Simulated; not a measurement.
Someone proposes this structure and relaxes it. [SiH2Cl2]+, multiplicity 2.

```xyz
5

Si    -0.0162    -0.1091     0.0158
Cl     1.6480     0.9684     0.0072
Cl    -1.6089     1.0534    -0.0635
H     -0.0271    -0.9313     1.2290
H      0.0042    -0.9813    -1.1886
```
Charge +1, spin multiplicity 2.

Q: Describe the outcome of relaxing it with PBE/def2-TZVP, unrestricted.

A: After 8 energy evaluations the energy has fallen by 3.31 kcal/mol and the intended bonds are there, in a shape that is tetrahedral. The end point (Cs, very nearly C2v): a local minimum.

Final distances Si1–Cl2 2.026 Å, Si1–Cl3 2.026 Å, Si1–H4 1.525 Å, Si1–H5 1.527 Å; angles at Si1 107, 107, 108, 108, 108, 118°.

No other multiplicity that converged ends lower. At the end point <S²> = 0.75. Bonds are judged by distance (1.2 times the sum of covalent radii, 1.32 for bridging hydrogen, 1.5 where pieces are held stiffly; atoms across a flat four-ring of two O, N, S or halogen bridges, and doubly bridged s-block atoms, are not joined).
